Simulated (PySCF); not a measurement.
**Radial density of Rn (radon, neutral)**

UHF, [Xe] 4f14 5d10 6s2 6p5 7s1, high-spin 3P determinant (an excited configuration). All numbers are calculated (PySCF 2.14, scalar relativity through the core potential, in aug-cc-pVTZ-PP with ECP60MDF (6s5p4d2f, 55 functions)). This is the valence pseudo-density: the core potential removes the inner electrons and smooths the orbitals near the nucleus.

```json
{"r (bohr)": "0.00274", "4πr²ρ (e/bohr)": "1.464e-05", "4πr²(ρα − ρβ)": "0.0000"}
{"r (bohr)": "0.00461", "4πr²ρ (e/bohr)": "4.004e-05", "4πr²(ρα − ρβ)": "0.0000"}
{"r (bohr)": "0.00776", "4πr²ρ (e/bohr)": "0.0001034", "4πr²(ρα − ρβ)": "0.0000"}
{"r (bohr)": "0.0131", "4πr²ρ (e/bohr)": "0.0002328", "4πr²(ρα − ρβ)": "0.0000"}
{"r (bohr)": "0.0220", "4πr²ρ (e/bohr)": "0.0004147", "4πr²(ρα − ρβ)": "0.0000"}
{"r (bohr)": "0.0369", "4πr²ρ (e/bohr)": "0.0006044", "4πr²(ρα − ρβ)": "0.0000"}
{"r (bohr)": "0.0621", "4πr²ρ (e/bohr)": "0.0007204", "4πr²(ρα − ρβ)": "0.0000"}
{"r (bohr)": "0.104", "4πr²ρ (e/bohr)": "0.001966", "4πr²(ρα − ρβ)": "0.0000"}
{"r (bohr)": "0.176", "4πr²ρ (e/bohr)": "0.01742", "4πr²(ρα − ρβ)": "0.0002"}
{"r (bohr)": "0.296", "4πr²ρ (e/bohr)": "0.3279", "4πr²(ρα − ρβ)": "0.0031"}
{"r (bohr)": "0.497", "4πr²ρ (e/bohr)": "7.481", "4πr²(ρα − ρβ)": "0.0710"}
{"r (bohr)": "0.836", "4πr²ρ (e/bohr)": "25.34", "4πr²(ρα − ρβ)": "0.0416"}
{"r (bohr)": "1.41", "4πr²ρ (e/bohr)": "9.482", "4πr²(ρα − ρβ)": "0.2909"}
{"r (bohr)": "2.37", "4πr²ρ (e/bohr)": "3.504", "4πr²(ρα − ρβ)": "0.5091"}
{"r (bohr)": "3.98", "4πr²ρ (e/bohr)": "0.6193", "4πr²(ρα − ρβ)": "0.2936"}
{"r (bohr)": "6.69", "4πr²ρ (e/bohr)": "0.1508", "4πr²(ρα − ρβ)": "0.1476"}
{"r (bohr)": "11.3", "4πr²ρ (e/bohr)": "0.0004309", "4πr²(ρα − ρβ)": "0.0004"}
```

Energies and moments cover only the electrons outside the core potential. Spin-orbit coupling, absent here, splits the open shell strongly. The outer electron is Rydberg-like, and this basis confines it to a smaller radius and binds it less than a complete one would.
